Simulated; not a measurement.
Neutral berkelium, 97 electrons, occupied as [Rn] 5f9 7s2.

Method: Dirac Kohn-Sham, LDA (Slater exchange, Perdew-Wang correlation), spin-unpolarised, spherical densities, point nucleus; open shells fill j = l - 1/2 first; computed with a radial shooting solver on a logarithmic mesh with Libxc functionals.

Energy parts (eV):
| part | energy |
|---|---|
| total | -876570.80 |
| kinetic | 1111290.04 |
| electron-nucleus | -2298426.96 |
| Hartree | 324533.10 |
| exchange-correlation | -13966.98 |

Orbitals (lengths in bohr, moments of r in powers of bohr):
orbital,occ.,eigenvalue (eV),<r^4>
1s1/2,2,-131913.4,1.465e-07
2s1/2,2,-25142.71,0.00001934
2p1/2,2,-24280.09,0.00001089
2p3/2,4,-19282.74,0.00002261
3s1/2,2,-6451.012,0.0006876
3p1/2,2,-6059.950,0.0005778
3p3/2,4,-4892.446,0.0009821
3d3/2,4,-4288.103,0.0006125
3d5/2,6,-4058.867,0.0007102
4s1/2,2,-1691.500,0.01360
4p1/2,2,-1512.972,0.01367
4p3/2,4,-1200.235,0.02199
4d3/2,4,-920.7316,0.02232
4d5/2,6,-864.4043,0.02535
4f5/2,6,-495.8613,0.02464
4f7/2,8,-480.5333,0.02618
5s1/2,2,-383.4486,0.2286
5p1/2,2,-311.3342,0.2681
5p3/2,4,-232.1829,0.4380
5d3/2,4,-127.4780,0.7000
5d5/2,6,-115.7335,0.8102
6s1/2,2,-54.2438,5.706
6p1/2,2,-33.2123,9.559
6p3/2,4,-21.0630,19.76
5f5/2,6,-4.2112,10.11
7s1/2,2,-4.1411,495.1
5f7/2,3,-2.7677,14.27
7p1/2,0,-1.4206,1906
6d3/2,0,-1.3544,546.0
6d5/2,0,-0.9385,896.1
7p3/2,0,-0.8259,4162

The highest occupied level is 5f7/2 at -2.768 eV. Summed over all electrons, <r^2> = 91.90 bohr^2, which gives a Langevin (diamagnetic) susceptibility term of -72.8 x 10^-6 cm^3/mol.

The calculation behind this needed 0.25 s of wall time on one thread of Arm Neoverse V2. The host was shared, so the time is rough.
